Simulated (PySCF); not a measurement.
Unknown compound

Molecular formula: C9H10. Simulated spectra:

1H NMR (300 MHz, computed): δ 7.17 (m, 1H), 7.15 (m, 2H), 6.56 (m, 2H), 5.88 (m, 1H), 5.82 (m, 1H), 5.14 (m, 2H), 1.44 (m, 1H).

13C{1H} NMR (computed): δ 154.9 (CH), 136.6 (CH), 132.6 (CH), 129.5 (CH), 125.1 (CH2), 44.3 (CH).

Isolated molecule, a single conformation, relativity neglected, fast rotation and ring inversion assumed for equivalent nuclei. Geometry from GFN2-xTB; shieldings: GIAO PBE0/pcSseg-1; PySCF.

Shifts are taken against calculated references (same method and geometry level): TMS for 1H (σref 31.72), 13C (σref 186.93).

Task: Which of these isomers gave the spectra?
A. C=C(C)C1=C[C@@H]2C=C[C@H]12
B. C=CCc1ccccc1
C. C=C/C=C/C(=C)C#CC
D. CC#C[C@@H]1C=C1C1CC1
E. C=CC1C=CC=CC=C1

Result: E. 

1. The formula gives 5 degrees of unsaturation (1 ring in the answer).
2. 6 carbon signals for 9 carbons: some carbons are equivalent by symmetry or fast rotation.
3. Carbon types of the structure: 8 × CH, 1 × CH2, which accounts for all hydrogens.
4. δC 154.9, 136.6, 132.6, 129.5: alkene CH; an sp2 carbon of a C=C bond.
5. δC 125.1: terminal =CH2 carbon; an sp2 carbon of a C=C bond.
6. δC 44.3: allylic sp3 CH; saturated and bonded to C and H only.
7. δH 7.17, 7.15, 6.56, 5.14: hydrogen on an alkene CH; a vinylic proton, deshielded by the sp2 carbon and the C=C anisotropy.
8. δH 5.88, 5.82: hydrogen on a terminal =CH2 carbon; attached to an sp2 carbon and in the plane of the double bond.

The others: C=CCc1ccccc1 would give 7 carbon signals, not 6; C=C/C=C/C(=C)C#CC would give 9 carbon signals, not 6; CC#C[C@@H]1C=C1C1CC1 would give 9 carbon signals, not 6; C=C(C)C1=C[C@@H]2C=C[C@H]12 would give 9 carbon signals, not 6.

Shifts are as computed. Against solution values, carbons near 30 ppm lie about +3 ppm off and those near 130 ppm about +5 ppm. Of 1211 compounds with measured shifts, 218 miss one by over three times the rms of a fit or turn the order of signals round; such compounds aren't used in these exercises. No couplings were computed; multiplicities are counted from neighbouring protons, with m where these are inequivalent, close in shift, in a saturated or five-membered ring or joined by F or P, and br s for small geminal =CH2 splittings.

Time and hardware: 5 timed runs behind this (PBE0/pcSseg-1 NMR shielding; inputs of 19 atoms) took 31 to 64 s of wall time each (median 44 s), on one thread of Arm Neoverse N1 (where recorded). Some hosts were shared with other jobs, which can slow a run.
